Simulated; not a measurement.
Ideal-gas functions of FGeH2O2 (`[OH][Ge]([OH])[F]`) radical at 500 K and 1 bar, from a frequency run at PBE0-D4/def2-TZVP.

Molar mass 125.62 g/mol, point group Cs (symmetry number 1), electronic degeneracy 2, moments of inertia 84.434, 87.8, 145.522 u Å². Harmonic wavenumbers (cm⁻¹, unscaled): 33, 192, 234, 262, 270, 664, 705, 720, 877, 923, 3878, 3879.

Use S(trans) = R[1.5 ln M + 2.5 ln T − 1.1517]; rotational temperatures θ = 24.2544 K / I; S(rot) = R[ln(√π/σ · √(T³/θAθBθC)) + 1.5]; for each mode x = 1.438777 ν̃/T, S = R[x/(eˣ − 1) − ln(1 − e⁻ˣ)] and H = RT x/(eˣ − 1); 1 cm⁻¹ = 0.0119627 kJ/mol; R = 8.31446 J/(mol·K).

Problem. By hand: the entropy, in J/(mol·K).

Solution. Translation 179.9. Rotation: θ = 0.2873, 0.2762, 0.1667 K, giving 112.7. Vibration, mode by mode: 27.89, 13.35, 11.76, 10.86, 10.62, 4.09, 3.73, 3.60, 2.52, 2.27, 0.00, 0.00, in all 90.7. Electronic 5.8. Sum 389.1 J/(mol·K).

Problem. By hand: H − E and G − E in kJ/mol, counted from the electronic energy.

Solution. Zero-point energy ½ × 12637 × 0.0119627 = 75.6; thermal vibration 21.2; translation, rotation and pV give 4 RT = 16.6. H − E = 113.4 kJ/mol, and G − E = 113.4 − 500 × 389.1/1000 = -81.2 kJ/mol.

Vibration gives 23 % of the entropy, 27.9 J/(mol·K) of it from the mode under 150 cm⁻¹: soft modes count most, and the harmonic formula is weakest for them. The sum counts one conformer and one mirror image; others add a mixing term.

Wall-clock times of runs on this molecule (6 atoms): PBE0-D4/def2-TZVP relaxation, 43 s; PBE0-D4/def2-TZVP vibrational analysis, 2.2 min. They ran on 2 threads of AMD EPYC 7R13. The hosts were shared, so the times are rough. The program was a development build.
